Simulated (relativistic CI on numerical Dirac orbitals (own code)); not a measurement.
## Slater and spin-orbit integrals, At⁵⁸⁺

Method of calculation: Dirac-Coulomb-Breit CI, KLI orbitals optimised for each configuration, model QED, unscaled Slater integrals (own radial code, finite nucleus).

Slater integrals F^k, G^k are unscaled and averaged over j, outside the closed core [Ne]; ζ comes from projecting the Hamiltonian with its Breit term on Σ l·s of the shell.

- 3s2.3p6.3d9: ζ(3d) = 419020 cm⁻¹; <r>(3d) = 0.1466, <r^2>(3d) = 0.02496 (bohr units).
- 3s2.3p5.3d10: ζ(3p) = 3.3316e+06 cm⁻¹; <r>(3p) = 0.1619, <r^2>(3p) = 0.03048 (bohr units).
- 3s2.3p6.3d8.4s: F^2(3d,3d) = 698650, F^4(3d,3d) = 450920, ζ(3d) = 424150, G^2(3d,4s) = 75786 cm⁻¹; <r>(3d) = 0.1459, <r^2>(3d) = 0.02471, <r>(4s) = 0.3141, <r^2>(4s) = 0.1112 (bohr units).

(1) Give the Racah parameters of the d shell in 3s2.3p6.3d8.4s.

Averages of the first 10 configurations, taken without configuration mixing, which lowers the lowest level and can move excited configurations by several eV; other configurations of the list can lie among them:

```json
{"Configuration": "3s2.3p6.3d9", "Parity": "even", "States": "10", "Average energy above the lowest level (eV)": "52.4"}
{"Configuration": "3s2.3p5.3d10", "Parity": "odd", "States": "6", "Average energy above the lowest level (eV)": "801.6"}
{"Configuration": "3s.3p6.3d10", "Parity": "even", "States": "2", "Average energy above the lowest level (eV)": "1515.6"}
{"Configuration": "3s2.3p6.3d8.4s", "Parity": "even", "States": "90", "Average energy above the lowest level (eV)": "2401.0"}
{"Configuration": "3s2.3p6.3d8.4p", "Parity": "odd", "States": "270", "Average energy above the lowest level (eV)": "2671.2"}
{"Configuration": "3s2.3p4.3d10.4s", "Parity": "even", "States": "30", "Average energy above the lowest level (eV)": "3887.5"}
{"Configuration": "3s2.3p6.3d8.4d", "Parity": "even", "States": "450", "Average energy above the lowest level (eV)": "2952.6"}
{"Configuration": "3s2.3p4.3d10.4p", "Parity": "odd", "States": "90", "Average energy above the lowest level (eV)": "4158.5"}
{"Configuration": "3s2.3p5.3d9.4s", "Parity": "odd", "States": "120", "Average energy above the lowest level (eV)": "3139.4"}
{"Configuration": "3s2.3p6.3d8.4f", "Parity": "odd", "States": "630", "Average energy above the lowest level (eV)": "3165.0"}
```

## Answers

(1) B = F²/49 − 5F⁴/441 = 9146 cm⁻¹ and C = 35F⁴/441 = 35787 cm⁻¹.

Time and hardware: the run behind this took 0.77 s on one thread (processor not recorded).
